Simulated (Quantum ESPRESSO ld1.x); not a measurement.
Results of a calculation; reference values are marked as such.
Q: The mean radii <r> (bohr) of the occupied orbitals of an atom or ion are listed with their occupations. Level of theory: non-relativistic Kohn-Sham, LDA (Slater exchange, VWN5 correlation), spin-polarised, spherical densities, point nucleus (ld1.x of Quantum ESPRESSO 7.5).

orbital  occ.      <r>
1s up       1  0.01559
1s down     1  0.01559
2s up       1  0.06474
2s down     1  0.06469
2p up       3  0.05454
2p down     3  0.05449
3s up       1   0.1540
3s down     1   0.1542
3p up       3   0.1450
3p down     3   0.1453
3d up       5   0.1245

Name the element and its charge. Open shells, if any, are filled with parallel spins first.

A: Z = 97, berkelium, charge +74: Bk74+ in [Ar] 3d5. The 1s radius gives Z: for a bare nucleus <r> = 1.5/Z, 0.01546 bohr for Z = 97, and screening makes it slightly larger (0.01559 here). The occupations add up to 23, and the charge is Z minus that.

The run behind this needed 0.62 s on one thread (processor not recorded).
